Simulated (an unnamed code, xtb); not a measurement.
# Isomers of C4H11NOSi in order of energy

7 gas-phase structures of C4H11NOSi, from a drawn sample of its isomers (lower ones may exist). Each was relaxed with GFN2-xTB; where two conformers were screened, the lower at r2SCAN-D4/def2-SVP is listed:

A. `OC[C@@H]1CN[SiH2]C1`, a singlet
B. `C=C[Si@H](N)OCC`, a singlet
C. `CC/N=C/CO[SiH3]`, a singlet
D. `C=C(O[SiH3])N(C)C`, a singlet
E. `NC[Si@@H]1CCCO1`, a singlet
F. `C=N[SiH2]OC(C)C`, a singlet
G. `CCC(=O)N[SiH2]C`, a singlet

Task: Estimate their order in r2SCAN-D4/def2-SVP energy at these geometries, lowest first.

Result: Calculated order at r2SCAN-D4/def2-SVP: G (0.000), B (0.620), E (0.878), F (1.101), A (1.376), D (1.985), C (2.053) eV.

Energies above the lowest of each column, in eV; the last columns are at B3LYP-D3(BJ)/def2-SVP geometries and were run for some of them only (a dash: not run or not comparable):

```tsv
structure	GFN2-xTB	HF/STO-3G	r2SCAN-D4/def2-SVP	B3LYP-D3(BJ)/def2-SVP	CCSD(T)/def2-SVP + ΔMP2/def2-TZVPP
G	0.023	0.288	0.000	0.000	0.000
B	0.608	1.347	0.620	0.455	0.001
E	0.476	0.000	0.878	–	–
F	0.000	1.389	1.101	–	–
A	0.636	0.484	1.376	–	–
D	0.004	2.305	1.985	–	–
C	0.301	2.130	2.053	–	–
```

CCSD(T)/def2-SVP + ΔMP2/def2-TZVPP puts G lowest of those it was run on, with B within 1 kcal/mol; GFN2-xTB picks F, HF/STO-3G picks E. Some further structures that were screened fall inside this span and aren't listed. Flexible structures stand in one conformer each, not always the lowest. Frequencies (GFN2-xTB) were run for B, G alone. The ΔMP2 step shifts differences by up to 0.436 eV, which makes them less sure. ΔMP2 is the change of the MP2 energy from the smaller to the larger basis.

Over these structures GFN2-xTB departs from r2SCAN-D4/def2-SVP by 0.651 eV on average once a common shift is removed. The r2SCAN-D4/def2-SVP energy: about 2.8 s on a shared host (unnamed code).

Hardware for the timed runs behind this: 4 threads of Arm Neoverse V1. The machines were shared, and the unnamed code was a development build.
